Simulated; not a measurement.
```xyz
10

O    -1.640   -1.293   -0.371
Si   -0.660   -0.180    0.340
C     1.145   -0.388   -0.188
O     1.264    0.696   -1.121
As   -0.160    1.816   -0.858
H    -2.534   -1.391   -0.039
H    -0.981   -0.100    1.795
H     1.397   -1.331   -0.683
H     1.840   -0.250    0.651
H     0.329    2.421    0.475
```

The species carries charge 0 and has multiplicity 1.

(1) List the CAM-B3LYP/def2-TZVPP orbital energies in eV. (Estimate.)

## Answers

(1) The calculation gave: Occupied: -11590.26, -1801.75, -1466.94, -1311.58, -1311.54, -1311.51, -522.94, -522.31, -279.75, -192.41, -146.23, -139.69, -139.56, -139.46, -101.57, -101.56, -101.52, -46.90, -46.85, -46.78, -46.68, -46.65, -30.02, -29.35, -20.41, -19.06, -17.03, -14.70, -14.08, -13.76, -13.24, -12.23, -11.62, -10.48, -9.53, -8.83, -8.18. Lowest empty: 0.28, 0.90, 1.07, 1.85, 2.68, 2.99, 3.37, 4.00.
